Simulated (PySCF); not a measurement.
Results of a calculation; reference values are marked as such.
**CH5GeO2**

The system: CH5GeO2, a small molecule (built as: C site whose three back bonds go to GeH3, OH, OH); neutral, doublet. The structure, one conformer, was relaxed in the gas phase by PBE0-D3(BJ)/def2-SVP. No frequency run checks that it is a minimum.

SMILES: O[C](O)[GeH3]

```
atom   x (Å)   y (Å)   z (Å)
  C1   0.033  -0.612  -0.027
 Ge2   0.445   1.261   0.228
  O3  -0.875  -1.185   0.808
  O4   0.147  -1.186  -1.254
  H5   0.744   1.499   1.717
  H6  -0.725   2.185  -0.198
  H7   1.672   1.602  -0.631
  H8  -0.662  -2.125   0.903
  H9  -0.734  -1.462  -1.555
```

EPR values by unrestricted B3LYP, IGLO-III on C O, def2-TZVP-core on Ge, pcH-1 on H (-core: s and p functions uncontracted, three tight s functions added).

Problem. Predict g and the largest hyperfine couplings. Where does the spin sit?

Solution. g = 2.0010, 2.0021, 2.0035. The spin sits on C1 (86 %, bonded to 1 Ge + 2 O) by Mulliken populations.
```
atom  isotope  isotropic (MHz)  dipolar, principal values (MHz)
  C1      13C            166.2              -75.2, -73.5, 148.7
  O4      17O            -70.6                -30.4, 14.9, 15.5
  H6       1H             95.3                  -2.3, -2.2, 4.5
  H9       1H             78.6                 -8.4, -4.8, 13.2
  H8       1H             63.1                 -9.5, -6.8, 16.4
  O3      17O            -21.5                -32.6, 15.9, 16.7
```

Problem. How do the isotropic couplings move with BHandHLYP?

Solution. C1 166.2 to 205.0 MHz, O4 -70.6 to -67.2 MHz, H6 95.3 to 91.4 MHz, H9 78.6 to 75.0 MHz.

Hyperfine couplings lack scalar relativity, which matters from Cu on.

Cost: of two timed runs behind this (inputs of 9 atoms), the shorter needed 62 s of wall time and the longer 68 s, on one thread of Arm Neoverse V2. The hosts were shared, so the times are rough.
